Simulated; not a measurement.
The numbers below are computed, except where a source is named.
Dy+, 65 electrons, occupied as [Kr] 4d10 4f10.25 5s2 5p5.75 6s1 (fractional occupations, a model configuration). Level of theory: scalar-relativistic Kohn-Sham, r2SCAN, spin-unpolarised, spherical densities, finite nucleus; meta-GGA in the generalised Kohn-Sham scheme; Fermi nuclear charge, rms radius 5.2218 fm (a radial shooting solver on a logarithmic mesh with Libxc functionals).

Unscreened Slater integrals over Kohn-Sham orbitals (cm^-1). Empty in this configuration: 5d.

F0(6s,6s): 51964
F0(6s,4f): 67327
G3(6s,4f): 2537.7
F0(6s,5p): 64664
G1(6s,5p): 4671.7
F0(6s,5s): 65621
G0(6s,5s): 2455.4
F0(6s,5d): 58296
G2(6s,5d): 20387
F0(4f,4f): 236780
F2(4f,4f): 108600
F4(4f,4f): 67431
F6(4f,4f): 48322
F0(4f,5p): 152460
F2(4f,5p): 52824
G2(4f,5p): 29657
G4(4f,5p): 22253
F0(4f,5s): 172610
G3(4f,5s): 33948
F0(4f,5d): 95735
F2(4f,5d): 21475
F4(4f,5d): 10360
G1(4f,5d): 12062
G3(4f,5d): 8768.6
G5(4f,5d): 6443.2
F0(5p,5p): 128400
F2(5p,5p): 68957
F0(5p,5s): 138140
G1(5p,5s): 91905
F0(5p,5d): 89358
F2(5p,5d): 38520
G1(5p,5d): 42724
G3(5p,5d): 25917
F0(5s,5s): 151080
F0(5s,5d): 92265
G2(5s,5d): 25142
F0(5d,5d): 72265
F2(5d,5d): 35525
F4(5d,5d): 22735

Derived for the open shells (J is the average intra-shell exchange parameter used in DFT+U). 4f: F4/F2 = 0.621, F6/F2 = 0.445, J = (286 F2 + 195 F4 + 250 F6)/6435 = 8747 cm^-1. 5p: J = F2/5 = 13790 cm^-1.

The run behind this took 0.18 s of wall time on one thread (processor not recorded).
